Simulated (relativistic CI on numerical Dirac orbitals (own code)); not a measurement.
Method of calculation: Dirac-Coulomb-Breit CI, KLI orbitals optimised for each configuration, model QED (radiative potential, 1s self-energy scaled to tabulated hydrogen-like ionisation energies up to Z = 110 and extrapolated), unscaled Slater integrals (own radial code, finite nucleus).

The strongest absorption lines from the ground level of an ion, among the configurations computed and to levels below about 835 eV (vacuum wavelength in Å, gf): 18.883 (0.21), 19.093 (6.4), 19.169 (3.8), 19.461 (6.5), 22.274 (0.27), 22.432 (0.41), 23.019 (0.3), 26.925 (0.49).

(1) Which ion is it?
A. Db LXV
B. Rg LXXI
C. Ts LXXVII
D. Ts LXXIX

## Answers

(1) C. Ts LXXVII has 41 electrons and the ground level 4s²4p⁶4d⁵ ²D5/2; the strongest line goes to 4s²4p⁶4d⁴4f ²F°7/2. The pattern of lines fixes the number of electrons, and along that sequence the line energies rise steadily with the charge (about as its square where n changes within one kind of shell, about linearly where n is kept but much faster in heavy ions where fine structure, which grows about as Z⁴, sets the gap, and irregularly where shells cross), which fixes Z. Configurations outside the model, such as inner-shell arrays, can give stronger lines. At this charge energies of transitions that change n are usually good to better than 1 %, and those within a shell (Δn = 0) to a few per cent.

LS names give the leading component of a level, which can be under half, so a name can repeat, a term be missing and a line seem to break the LS rules.

Timing: the calculation behind this took 1.9 s on one thread of AMD EPYC 7R43 (Zen 3). The host was shared with other jobs.
